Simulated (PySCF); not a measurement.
Geometries of 3 isomers of C3H9NOSi, from PBE0-D3(BJ)/def2-SVP geometry optimisation, gas phase (PySCF). One conformer each, no zero-point energy, no frequencies.

**Question.** Which isomer lies lowest at this level?
A.
```xyz
15
angstrom
C     -2.322    0.469    0.632
Si    -1.326   -0.463   -0.642
N      0.356   -0.723   -0.128
C      1.160    0.364    0.080
C      2.586    0.084    0.492
O      0.722    1.491   -0.061
H     -1.871    1.461    0.784
H     -3.360    0.600    0.288
H     -2.338   -0.065    1.594
H     -1.348    0.227   -1.963
H     -1.840   -1.857   -0.818
H      0.754   -1.646   -0.006
H      3.135    1.031    0.541
H      3.077   -0.592   -0.224
H      2.609   -0.400    1.480
```
B.
```xyz
15
angstrom
C      2.509    0.085   -1.025
C      1.934    0.649    0.035
C      0.586    0.276    0.564
O      0.008   -0.761   -0.172
Si    -1.639   -1.036   -0.245
N     -2.572    0.329   -0.708
H      3.498    0.397   -1.369
H      1.996   -0.711   -1.571
H      2.446    1.444    0.590
H     -0.060    1.179    0.554
H      0.687   -0.013    1.631
H     -2.154   -1.432    1.101
H     -1.753   -2.127   -1.246
H     -2.498    0.762   -1.620
H     -3.010    0.940   -0.030
```
C.
```xyz
15
angstrom
C      2.776    1.349    0.294
C      2.012    0.270    0.123
O      1.018    0.201   -0.784
Si    -0.169   -0.995   -0.866
N     -1.473   -0.841    0.233
C     -2.513    0.159    0.166
H      3.579    1.335    1.032
H      2.617    2.250   -0.303
H      2.177   -0.638    0.723
H     -0.677   -0.856   -2.253
H      0.490   -2.299   -0.562
H     -1.395   -1.300    1.134
H     -3.496   -0.260    0.439
H     -2.326    1.035    0.815
H     -2.601    0.535   -0.865
```

**Answer.** A. That is `C(=O)(C)N[SiH2]C`, 20.3 kcal/mol below the next.

```json
{"SMILES": "C[SiH2]NC(C)=O", "atoms numbered as above": "[CH3:1][SiH2:2][NH:3][C:4]([CH3:5])=[O:6]", "E (Eh)": "-538.58542", "relative (kcal/mol)": "0.0", "relative (kJ/mol)": "0.0", "dipole (D)": "3.11"}
{"SMILES": "C=CCO[SiH2]N", "atoms numbered as above": "[CH2:1]=[CH:2][CH2:3][O:4][SiH2:5][NH2:6]", "E (Eh)": "-538.55313", "relative (kcal/mol)": "20.3", "relative (kJ/mol)": "84.8", "dipole (D)": "2.32"}
{"SMILES": "C=CO[SiH2]NC", "atoms numbered as above": "[CH2:1]=[CH:2][O:3][SiH2:4][NH:5][CH3:6]", "E (Eh)": "-538.54832", "relative (kcal/mol)": "23.3", "relative (kJ/mol)": "97.4", "dipole (D)": "2.18"}
```

As drawn, the lowest has a C=O bond, a C(=O)–N unit and an Si–C bond, which the highest lacks; the highest has an Si–O bond and a C=C bond outside aromatic rings, which the lowest lacks.

Time and hardware: 3 timed runs behind this (PBE0-D3(BJ)/def2-SVP geometry optimisation; inputs of 15 atoms) took 85 s to 2.6 min of wall time each, on one thread of various Arm Neoverse processors. The hosts were shared with other jobs.
